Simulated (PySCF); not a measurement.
CH11NOSi3, SMILES N[SiH2]OC([SiH3])[SiH3]. Heavy atoms are numbered as in [NH2:1][SiH2:2][O:3][CH:4]([SiH3:5])[SiH3:6]. Hydrogens are named by the atom that carries them.

The structure is a stationary point at PBE0-D3(BJ)/def2-SVP. The structure was generated by enumeration, and PubChem lists no compound with its InChIKey, so it may never have been made. Other conformers were not sampled.

Calculation: PySCF with PBE/def2-TZVP.

Atomic charges (e), one atom of each kind:

```tsv
atom	meta-Löwdin	IAO
N1 (NH2)	?	-0.83
Si2 (SiH2)	0.89	1.04
O3	-0.61	-0.64
C4 (CH)	-0.31	-0.43
Si5 (SiH3)	0.42	0.55
H on N1	0.24	0.28
H on Si2	?	-0.15
H on C4	?	0.14
H on Si5	?	-0.10
```

Question: Some entries are withheld; supply them. (The exact figures need the calculation; the answer reports its results.)

Answer: 
- N1 (NH2), meta-Löwdin: -0.70
- H on Si2, meta-Löwdin: -0.12
- H on C4, meta-Löwdin: 0.11
- H on Si5, meta-Löwdin: -0.07

Computed Mayer and Wiberg (Löwdin basis) orders of the bonds:
| bond | Mayer | Wiberg |
|---|---|---|
| N1–Si2 | 1.27 | 1.61 |
| Si2–O3 | 1.09 | 1.50 |
| O3–C4 | 0.89 | 1.44 |
| C4–Si5 | 0.98 | 1.14 |
| C4–Si6 | 0.98 | 1.14 |
